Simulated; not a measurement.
Ts, 117 electrons, occupied as [Rn] 5f14 6d10 7s2 7p5 (a chosen configuration; the ground configuration is not known).

All-electron calculation, scalar-relativistic Kohn-Sham, r2SCAN, spin-polarised, spherical densities, finite nucleus; open shells are filled with parallel spins first (spin-orbit coupling, left out, can overturn this in heavy ions); meta-GGA in the generalised Kohn-Sham scheme; Fermi nuclear charge, rms radius 6.13 fm (estimated from 0.836 A^(1/3) + 0.57 fm). Program: a radial shooting solver on a logarithmic mesh with Libxc functionals.

Energy parts (hartree):
| part | energy |
|---|---|
| total | -52895.7195 |
| kinetic | 73115.5638 |
| electron-nucleus | -143734.9653 |
| Hartree | 18465.8558 |
| exchange-correlation | -742.1737 |

Orbitals (lengths in bohr, moments of r in powers of bohr; r(90%) holds 90 % of the orbital's charge):
[
 {"orbital": "1s up", "occ.": "1", "eigenvalue (hartree)": "-7992.558", "<r>": "0.008965", "<r^4>": "4.633e-08", "r(90%)": "0.0173"},
 {"orbital": "1s down", "occ.": "1", "eigenvalue (hartree)": "-7992.558", "<r>": "0.008965", "<r^4>": "4.633e-08", "r(90%)": "0.0173"},
 {"orbital": "2s up", "occ.": "1", "eigenvalue (hartree)": "-1667.269", "<r>": "0.03773", "<r^4>": "5.444e-06", "r(90%)": "0.0601"},
 {"orbital": "2s down", "occ.": "1", "eigenvalue (hartree)": "-1667.268", "<r>": "0.03773", "<r^4>": "5.444e-06", "r(90%)": "0.0601"},
 {"orbital": "2p up", "occ.": "3", "eigenvalue (hartree)": "-1208.485", "<r>": "0.03920", "<r^4>": "7.371e-06", "r(90%)": "0.0647"},
 {"orbital": "2p down", "occ.": "3", "eigenvalue (hartree)": "-1208.485", "<r>": "0.03920", "<r^4>": "7.371e-06", "r(90%)": "0.0647"},
 {"orbital": "3s up", "occ.": "1", "eigenvalue (hartree)": "-452.9774", "<r>": "0.09918", "<r^4>": "0.0001964", "r(90%)": "0.147"},
 {"orbital": "3s down", "occ.": "1", "eigenvalue (hartree)": "-452.9771", "<r>": "0.09918", "<r^4>": "0.0001964", "r(90%)": "0.147"},
 {"orbital": "3p up", "occ.": "3", "eigenvalue (hartree)": "-331.1672", "<r>": "0.1105", "<r^4>": "0.0003176", "r(90%)": "0.166"},
 {"orbital": "3p down", "occ.": "3", "eigenvalue (hartree)": "-331.1670", "<r>": "0.1105", "<r^4>": "0.0003176", "r(90%)": "0.166"},
 {"orbital": "3d up", "occ.": "5", "eigenvalue (hartree)": "-264.0196", "<r>": "0.1026", "<r^4>": "0.0002618", "r(90%)": "0.159"},
 {"orbital": "3d down", "occ.": "5", "eigenvalue (hartree)": "-264.0194", "<r>": "0.1026", "<r^4>": "0.0002618", "r(90%)": "0.159"},
 {"orbital": "4s up", "occ.": "1", "eigenvalue (hartree)": "-133.1581", "<r>": "0.2115", "<r^4>": "0.003641", "r(90%)": "0.302"},
 {"orbital": "4s down", "occ.": "1", "eigenvalue (hartree)": "-133.1577", "<r>": "0.2115", "<r^4>": "0.003641", "r(90%)": "0.302"},
 {"orbital": "4p up", "occ.": "3", "eigenvalue (hartree)": "-93.78450", "<r>": "0.2413", "<r^4>": "0.006311", "r(90%)": "0.347"},
 {"orbital": "4p down", "occ.": "3", "eigenvalue (hartree)": "-93.78412", "<r>": "0.2413", "<r^4>": "0.006311", "r(90%)": "0.347"},
 {"orbital": "4d up", "occ.": "5", "eigenvalue (hartree)": "-68.19712", "<r>": "0.2498", "<r^4>": "0.007739", "r(90%)": "0.367"},
 {"orbital": "4d down", "occ.": "5", "eigenvalue (hartree)": "-68.19670", "<r>": "0.2498", "<r^4>": "0.007739", "r(90%)": "0.367"},
 {"orbital": "4f up", "occ.": "7", "eigenvalue (hartree)": "-45.38918", "<r>": "0.2361", "<r^4>": "0.006850", "r(90%)": "0.358"},
 {"orbital": "4f down", "occ.": "7", "eigenvalue (hartree)": "-45.38877", "<r>": "0.2361", "<r^4>": "0.006850", "r(90%)": "0.358"},
 {"orbital": "5s up", "occ.": "1", "eigenvalue (hartree)": "-36.51020", "<r>": "0.4155", "<r^4>": "0.05142", "r(90%)": "0.583"},
 {"orbital": "5s down", "occ.": "1", "eigenvalue (hartree)": "-36.50905", "<r>": "0.4155", "<r^4>": "0.05142", "r(90%)": "0.583"},
 {"orbital": "5p up", "occ.": "3", "eigenvalue (hartree)": "-23.34754", "<r>": "0.4857", "<r^4>": "0.09778", "r(90%)": "0.686"},
 {"orbital": "5p down", "occ.": "3", "eigenvalue (hartree)": "-23.34668", "<r>": "0.4857", "<r^4>": "0.09777", "r(90%)": "0.686"},
 {"orbital": "5d up", "occ.": "5", "eigenvalue (hartree)": "-13.83518", "<r>": "0.5440", "<r^4>": "0.1622", "r(90%)": "0.780"},
 {"orbital": "5d down", "occ.": "5", "eigenvalue (hartree)": "-13.83422", "<r>": "0.5439", "<r^4>": "0.1621", "r(90%)": "0.780"},
 {"orbital": "6s up", "occ.": "1", "eigenvalue (hartree)": "-7.66866", "<r>": "0.8243", "<r^4>": "0.7929", "r(90%)": "1.15"},
 {"orbital": "6s down", "occ.": "1", "eigenvalue (hartree)": "-7.66611", "<r>": "0.8244", "<r^4>": "0.7936", "r(90%)": "1.16"},
 {"orbital": "5f up", "occ.": "7", "eigenvalue (hartree)": "-5.22614", "<r>": "0.6251", "<r^4>": "0.3255", "r(90%)": "0.931"},
 {"orbital": "5f down", "occ.": "7", "eigenvalue (hartree)": "-5.22482", "<r>": "0.6251", "<r^4>": "0.3255", "r(90%)": "0.931"},
 {"orbital": "6p up", "occ.": "3", "eigenvalue (hartree)": "-3.86865", "<r>": "1.027", "<r^4>": "1.970", "r(90%)": "1.45"},
 {"orbital": "6p down", "occ.": "3", "eigenvalue (hartree)": "-3.86767", "<r>": "1.027", "<r^4>": "1.967", "r(90%)": "1.45"},
 {"orbital": "6d up", "occ.": "5", "eigenvalue (hartree)": "-1.17921", "<r>": "1.352", "<r^4>": "6.784", "r(90%)": "1.98"},
 {"orbital": "6d down", "occ.": "5", "eigenvalue (hartree)": "-1.17566", "<r>": "1.347", "<r^4>": "6.623", "r(90%)": "1.97"},
 {"orbital": "7s up", "occ.": "1", "eigenvalue (hartree)": "-0.93926", "<r>": "1.887", "<r^4>": "23.67", "r(90%)": "2.71"},
 {"orbital": "7s down", "occ.": "1", "eigenvalue (hartree)": "-0.92055", "<r>": "1.872", "<r^4>": "22.92", "r(90%)": "2.68"},
 {"orbital": "7p up", "occ.": "3", "eigenvalue (hartree)": "-0.24760", "<r>": "2.824", "<r^4>": "132.1", "r(90%)": "4.18"},
 {"orbital": "7p down", "occ.": "2", "eigenvalue (hartree)": "-0.21907", "<r>": "2.858", "<r^4>": "143.3", "r(90%)": "4.26"}
]

The highest occupied level is 7p down at -5.961 eV. The electron density at the nucleus is 6.515e+07 e/bohr^3 (large components only).

Cost: the run behind this took 0.34 s of wall time on one thread (processor not recorded).
